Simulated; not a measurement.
Values are calculated unless marked as measured or tabulated.
Problem. The mean radii <r> (bohr) of the occupied orbitals of an atom or ion are listed with their occupations. Code: a radial shooting solver on a logarithmic mesh with Libxc functionals. Model: scalar-relativistic Kohn-Sham, PBE, spin-polarised, spherical densities, point nucleus.

| orbital | occ. | <r> |
|---|---|---|
| 1s up | 1 | 0.01216 |
| 1s down | 1 | 0.01216 |
| 2s up | 1 | 0.05104 |
| 2s down | 1 | 0.05104 |
| 2p up | 3 | 0.04873 |
| 2p down | 3 | 0.04873 |
| 3s up | 1 | 0.1320 |
| 3s down | 1 | 0.1320 |
| 3p up | 3 | 0.1382 |
| 3p down | 3 | 0.1382 |
| 3d up | 5 | 0.1262 |
| 3d down | 5 | 0.1262 |
| 4s up | 1 | 0.2837 |
| 4s down | 1 | 0.2837 |
| 4p up | 3 | 0.3093 |
| 4p down | 3 | 0.3093 |
| 4d up | 5 | 0.3197 |
| 4d down | 5 | 0.3197 |
| 4f up | 7 | 0.3101 |
| 4f down | 7 | 0.3100 |
| 5s up | 1 | 0.5775 |
| 5s down | 1 | 0.5769 |
| 5p up | 3 | 0.6554 |
| 5p down | 3 | 0.6546 |
| 5d up | 5 | 0.7584 |
| 5d down | 5 | 0.7576 |
| 6s up | 1 | 1.273 |
| 6s down | 1 | 1.278 |
| 6p up | 3 | 1.618 |
| 6p down | 3 | 1.631 |
| 5f up | 7 | 1.141 |
| 5f down | 4 | 1.158 |
| 7p up | 1 | 4.816 |

Name the element and its charge. Open shells, if any, are filled with parallel spins first.

Solution. Z = 99, einsteinium, charge +1: Es+ in [Rn] 5f11 7p1. The 1s radius gives Z: for a bare nucleus <r> = (2 gamma + 1)/(2Z) with gamma = sqrt(1 - (Z/c)^2), 0.01203 bohr for Z = 99, and screening makes it slightly larger (0.01216 here). The occupations add up to 98, and the charge is Z minus that.

Time and hardware: the run behind this took 0.54 s of wall time on one thread (processor not recorded).
